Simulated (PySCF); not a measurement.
**How methods differ on the excitation energy of Po⁺**

Po⁺ [Xe] 4f14 5d10 6s2 6p3 (4S) → Po⁺ [Xe] 4f14 5d10 6s2 6p2 6d1 (high-spin determinant), as a difference of total energies. Calculation: PySCF 2.14, in aug-cc-pwCVTZ-DK3; the spin-free X2C one-electron Hamiltonian (Gaussian nucleus). Correlated levels: valence: [Xe] 4f14 5d10 frozen. The calculations carry no spin-orbit coupling.

| method | excitation energy (eV) |
| --- | --- |
| UHF | 10.776 |
| MP2 (valence) | 10.725 |
| SCS-MP2 (valence) | 10.727 |
| CCSD (valence) | 10.424 |
| CCSD(T) (valence) | 10.269 |

**Question.** How much does correlation contribute at CCSD(T) (valence)?

**Answer.** 10.269 − (10.776) = -0.507 eV, measured against UHF.

Spin-orbit coupling is strong in these open shells (close to jj coupling). The scalar numbers leave it out and a first-order estimate fails, so it can dominate the gap to the real levels.

The promoted electron is Rydberg-like, and one or two diffuse shells describe it only roughly, which tends to raise the upper state.

The coupled-cluster amplitudes are large for the upper state (T1 above 0.03 or a double amplitude above 0.15), so a single reference is strained.

One determinant can mix LS terms or lose the atom's symmetry, so its energy needn't be that of a pure term.
